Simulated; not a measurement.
Reactions of `N[SiH](F)O[SiH](N)F`.

Gas-phase electronic energies from the program, PBE0-D4/def2-TZVP geometries. CCSD(T)/CBS is the MP2 limit (def2-TZVPP, def2-QZVPP) plus CCSD(T) − MP2 in def2-TZVPP, frozen cores. This one scheme is used for every species. Functionals use def2-TZVPP. B3LYP here is the variant with VWN-RPA as its local correlation; programs differ in this. For Ge outer-core shells are correlated without core-valence functions, which leaves a few kJ/mol of doubt a bond. Scalar relativity is left out up to krypton. Each species was taken in one conformer, which may not be the lowest.

```json
{"reaction": "`N[Si@@H](F)O[Si@@H](N)F` + `[NH2][GeH2][OH]` → `[NH2][GeH2][O][SiH](N)F` + `N[SiH](O)F`", "CCSD(T)/CBS(def2) (kJ/mol)": "-13"}
{"reaction": "`N[Si@@H](F)O[Si@@H](N)F` + `N[SiH](O)S` → `N[Si@H](F)S[Si@@H](N)O` + `N[SiH](O)F`", "CCSD(T)/CBS(def2) (kJ/mol)": "51"}
{"reaction": "`N[Si@@H](F)O[Si@@H](N)F` + `B[SiH2]N` → `B[SiH](N)F` + `N[SiH2]O[SiH](N)F`", "CCSD(T)/CBS(def2) (kJ/mol)": "?"}
{"reaction": "`N[Si@@H](F)O[Si@@H](N)F` + `N[SiH](F)S` → `N[Si@@H](F)S[Si@@H](N)F` + `N[SiH](O)F`", "CCSD(T)/CBS(def2) (kJ/mol)": "61"}
{"reaction": "`N[Si@@H](F)O[Si@@H](N)F` → `N[SiH2]O[Si](N)(F)F`", "CCSD(T)/CBS(def2) (kJ/mol)": "?"}
{"reaction": "`N[Si@@H](F)O[Si@@H](N)F` + `N[SiH](N)O` → `N[Si@H](O)N[Si@@H](N)F` + `N[SiH](O)F`", "CCSD(T)/CBS(def2) (kJ/mol)": "?"}
{"reaction": "`N[Si@@H](F)O[Si@@H](N)F` + `CF` → `N[SiH2]F` + `N[SiH](F)OCF`", "CCSD(T)/CBS(def2) (kJ/mol)": "186"}
{"reaction": "`N[Si@@H](F)O[Si@@H](N)F` + `[NH2][GeH2][NH][SiH](N)F` → `N[Si@H](F)N[Si@H](N)F` + `[NH2][GeH2][O][SiH](N)F`", "CCSD(T)/CBS(def2) (kJ/mol)": "21"}
{"reaction": "`N[Si@@H](F)O[Si@@H](N)F` + H₂ → `N[SiH2]O[SiH](N)F` + H–F", "CCSD(T)/CBS(def2) (kJ/mol)": "140"}
{"reaction": "`N[Si@@H](F)O[Si@@H](N)F` + `N[SiH2]S` → `N[SiH2]S[SiH](N)F` + `N[SiH](O)F`", "CCSD(T)/CBS(def2) (kJ/mol)": "54"}
```

Problem. Fill in the missing values. (An estimate is asked.)

Solution. Computed: `N[Si@@H](F)O[Si@@H](N)F` + `B[SiH2]N` → `B[SiH](N)F` + `N[SiH2]O[SiH](N)F`: +6.7 kJ/mol; `N[Si@@H](F)O[Si@@H](N)F` → `N[SiH2]O[Si](N)(F)F`: +1.5 kJ/mol; `N[Si@@H](F)O[Si@@H](N)F` + `N[SiH](N)O` → `N[Si@H](O)N[Si@@H](N)F` + `N[SiH](O)F`: +44.6 kJ/mol.

Largest T1 diagnostic: 0.012, for `B[SiH](N)F`.

Wall-clock times of runs on species here (2 to 15 atoms): PBE0-D4/def2-TZVPP single point (23 runs), 0.05 to 19 s each on 2 to 4 threads, plus one NVIDIA H100 GPU for 9 of the runs; MP2/def2-QZVPP single point (19 runs), 3.4 to 29 s each on 2 to 4 threads, plus one NVIDIA H100 GPU for 10 of the runs; CCSD(T)/def2-TZVPP single point (23 runs), 0.1 s to 5.3 min each on 2 to 4 threads, plus one NVIDIA H100 GPU for 11 of the runs; PBE0-D4/def2-TZVP vibrational analysis (13 runs), 0.15 s to 3.3 min each on 2 threads, plus one NVIDIA H100 GPU for one of the runs. They ran on various AMD EPYC, Arm Neoverse and Intel Xeon processors (where recorded). Some hosts and some GPUs were shared with other jobs. The program was a development build.
